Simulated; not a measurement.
`O[SiH]([SiH3])Cl` + `CC[SiH](O)O` → `O[SiH](O)C[SiH](O)Cl` + `C[SiH3]`  (redistribution)

Gas-phase electronic energies from the program, PBE0-D4/def2-TZVP geometries. CCSD(T)/CBS is the MP2 limit (def2-TZVPP, def2-QZVPP) plus CCSD(T) − MP2 in def2-TZVPP, frozen cores. This one scheme is used for every species. DFT in def2-TZVPP. B3LYP here is the variant with VWN-RPA as its local correlation; programs differ in this. Each species was taken in one conformer, which may not be the lowest.

| level | ΔE (kJ/mol) | difference from CCSD(T)/CBS |
| --- | --- | --- |
| B3LYP-D4 | -96.6 | 2.3 |
| ωB97X-V | -95.9 | 3.0 |
| B2PLYP | -94.8 | 4.1 |
| PBE | -82.1 | 16.8 |
| r2SCAN | -99.0 | -0.1 |
| PBE0 | -86.9 | 12.0 |
| B3LYP | -85.9 | 13.0 |
| HF/def2-TZVPP | -85.7 | 13.2 |
| MP2/CBS(def2) | -107.9 | -9.0 |
| CCSD/CBS(def2) | -96.2 | 2.7 |
| CCSD(T)/CBS | -98.9 | 0 |

Largest T1 diagnostic among the species: 0.012.

The D4 term adds −10.7 kJ/mol with B3LYP and −5.9 kJ/mol with PBE0; it sums over pairs of atoms, weighted by their polarisabilities, and B3LYP, whose exchange is more repulsive, gets the larger term. In def2-TZVPP, CCSD(T) changes the Hartree–Fock value by −13.0 kJ/mol (the triples alone add −2.7 kJ/mol) and MP2 changes it by −22.0 kJ/mol. From PBE to PBE0 (25 % exact exchange), in def2-TZVPP and without D4, ΔE moves by −4.9 kJ/mol.

CCSD(T)/CBS has its own doubt, a few kJ/mol and more with outer-core shells, so smaller differences from it don't rank the levels.

Wall times of runs on species here (8 to 14 atoms): PBE0-D4/def2-TZVPP single point (4 runs), 0.7 to 9.5 s each on 2 to 4 threads, plus one NVIDIA H100 GPU for one of the runs; PBE0-D4/def2-TZVP vibrational analysis (3 runs), 18 s to 3.3 min each on 2 to 4 threads. They ran on AMD EPYC 7R13 or Arm Neoverse V2 (where recorded). Some hosts and some GPUs were shared, and the program was a development build.
